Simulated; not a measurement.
A CCSD(T) single point on C8H18GeO2, SMILES `CC(C)(C)[O][Ge][O]C(C)(C)C`.

```yaml
crystal:
  periodic: [false, false, false]
  atoms:
    - {symbol: C, position_ang: [-0.014175, 1.510965, 3.209913]}
    - {symbol: C, position_ang: [-0.627501, 1.842303, 1.855999]}
    - {symbol: C, position_ang: [-0.023835, 3.130998, 1.311149]}
    - {symbol: C, position_ang: [-2.138739, 1.984985, 1.980876]}
    - {symbol: O, position_ang: [-0.382142, 0.726815, 1.013131]}
    - {symbol: Ge, position_ang: [0.404892, 0.696491, -0.585543]}
    - {symbol: O, position_ang: [0.181098, -1.065828, -0.727739]}
    - {symbol: C, position_ang: [0.575524, -1.924023, -1.787331]}
    - {symbol: C, position_ang: [-0.677525, -2.655798, -2.249378]}
    - {symbol: C, position_ang: [1.581697, -2.911167, -1.210287]}
    - {symbol: C, position_ang: [1.197095, -1.165989, -2.953928]}
    - {symbol: H, position_ang: [-0.220978, 2.298978, 3.938276]}
    - {symbol: H, position_ang: [1.068572, 1.398731, 3.117683]}
    - {symbol: H, position_ang: [-0.424132, 0.570913, 3.583161]}
    - {symbol: H, position_ang: [-0.221813, 3.959285, 1.995321]}
    - {symbol: H, position_ang: [-0.451283, 3.390193, 0.338438]}
    - {symbol: H, position_ang: [1.060197, 3.040882, 1.196875]}
    - {symbol: H, position_ang: [-2.401870, 2.783517, 2.678979]}
    - {symbol: H, position_ang: [-2.579524, 2.216363, 1.008191]}
    - {symbol: H, position_ang: [-2.571930, 1.049227, 2.338374]}
    - {symbol: H, position_ang: [-0.440795, -3.389981, -3.023428]}
    - {symbol: H, position_ang: [-1.402895, -1.946249, -2.654212]}
    - {symbol: H, position_ang: [-1.138877, -3.171381, -1.405337]}
    - {symbol: H, position_ang: [2.477390, -2.385012, -0.871556]}
    - {symbol: H, position_ang: [1.145273, -3.428662, -0.354242]}
    - {symbol: H, position_ang: [1.877042, -3.652946, -1.956466]}
    - {symbol: H, position_ang: [0.494197, -0.440015, -3.372446]}
    - {symbol: H, position_ang: [2.099429, -0.631095, -2.644406]}
    - {symbol: H, position_ang: [1.475806, -1.860702, -3.749569]}
basis:
  gaussian: {orbitals: def2-SVP}
correlation: {method: ccsd_t}
```

```sh
$ dft run in.yaml --threads 11 --pin off --events-out ev --progress --plain --max-ram 174080MiB --backend cuda --devices 0, --max-vram 75GiB
```

The program prints (abridged):

```
Functional definition: HF
2670 factors; integrals over basis functions are off by at most 1.2e-3 eV
mean field evaluation 1: about -69052.1720 eV, gradient 5.8e1 eV
mean field evaluation 2: about -69052.4151 eV, gradient 5.8e1 eV
mean field evaluation 4: about -69061.1118 eV, gradient 8.4e0 eV
mean field evaluation 8: about -69061.2937 eV, gradient 3.6e-1 eV
mean field evaluation 16: about -69060.8641 eV, gradient 8.3e0 eV
mean field -69061.29429197 eV, -2537.9557538032 hartree, gradient 9.8e-6 eV, S^2 0.000000; 0 other end points of the search recorded, 0 dependent functions left out
19 core orbitals not correlated: weight in the atoms' cores, before any rotation towards them, 1.000 or more for the frozen orbitals, at most 0.000 for the correlated occupied ones
reference -69061.29429197 eV, -2537.9557538032 hartree; 38, 38 occupied and 205, 205 virtual orbitals, 2670 factors
second order -47.40488238 eV of doubles, -0.00000000 eV of singles
cycle   1  -48.64387481 eV  change    -1.2e0 eV  update   1.7e-1
cycle   2  -49.90668385 eV  change    -1.3e0 eV  update   5.5e-2
cycle   3  -50.27775365 eV  change   -3.7e-1 eV  update   3.3e-2
cycle   4  -50.27093686 eV  change    6.8e-3 eV  update   9.1e-3
cycle   5  -50.26828244 eV  change    2.7e-3 eV  update   4.8e-3
cycle   6  -50.26911950 eV  change   -8.4e-4 eV  update   1.6e-3
cycle   7  -50.26780511 eV  change    1.3e-3 eV  update   6.3e-4
cycle   8  -50.26754850 eV  change    2.6e-4 eV  update   1.8e-4
cycle   9  -50.26759732 eV  change   -4.9e-5 eV  update   6.3e-5
perturbative correction -1.58339691 eV, -0.0581887633 hartree
Total energy: -69113.14528620 eV, -2539.8612426955 hartree
```

Run time 6.5 s (11 threads of an AMD EPYC 7R13 on a shared host and a whole NVIDIA H100 80 GB); peak host memory 1.6 GiB.

Correlation energy per correlated electron: -0.682 eV. T1 diagnostic: 0.0130.
